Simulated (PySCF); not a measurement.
**Relativistic effects on the NMR shieldings of SMILES [CH3][Pd-](<-[C-]#[O+])(<-[C-]#[O+])<-[C-]#[O+], [C4H3O3Pd]-**

Bonds: Pd1-C2 2.212 Å, Pd1-C6 1.939 Å, Pd1-C8 1.940 Å, Pd1-C10 1.940 Å, C6-O7 1.156 Å, C8-O9 1.155 Å, C10-O11 1.155 Å. C2 carries H3, H4, H5.

Total charge -1.

[PySCF integrals, density fitting: GIAO shieldings; PBE0/pcSseg-1 (x2c-TZVPall-2c with s functions decontracted on Pd), no solvent, Gaussian nuclear model, structure from PBE0-D3(BJ)/def2-SVP]

Equivalent atoms are averaged.

Isotropic shieldings, scalar-relativistic X2C:
```tsv
atoms	σ (ppm)
Pd1	479
O7/O9/O11	-103.4
C2	201.3
C6/C8/C10	-44.7
H3/H4/H5	31.92
```

**Question.** What does spin–orbit coupling add to each value?

**Answer.** 
```csv
atoms,place against the nearest atom past Zn,spin change,"σ, full (ppm)"
Pd1,itself,+683,1162
O7/O9/O11,2 bonds away,+2.3,-101.1
C2,bonded,+9.0,210.3
C6/C8/C10,bonded,+7.1,-37.6
H3/H4/H5,2 bonds away,-0.09,31.84
```

Spin change: spin–orbit X2C less spin-free X2C; at a heavy nucleus it also holds the spin-dependent field terms, which shield all compounds of the element alike (a few ppm at F already). Among H and C the largest spin change is at C2 (bonded): shielded by 9.0 ppm, so its chemical shift falls against a spin-free estimate.

**Question.** How much does spin–orbit coupling lower the total energy, and what happens to the HOMO–LUMO gap?

**Answer.** With screened-nuclear spin–orbit coupling the energy falls by 13.0 eV, nearly all of it in the cores of the heavy atoms; the gap goes from 4.42 to 4.41 eV.

Run times: of two timed runs behind this (inputs of 11 atoms), the shorter took 64 s of wall time and the longer 3.9 min, on one thread of Intel Xeon Platinum 8488C. The hosts were shared with other jobs, which can slow a run.
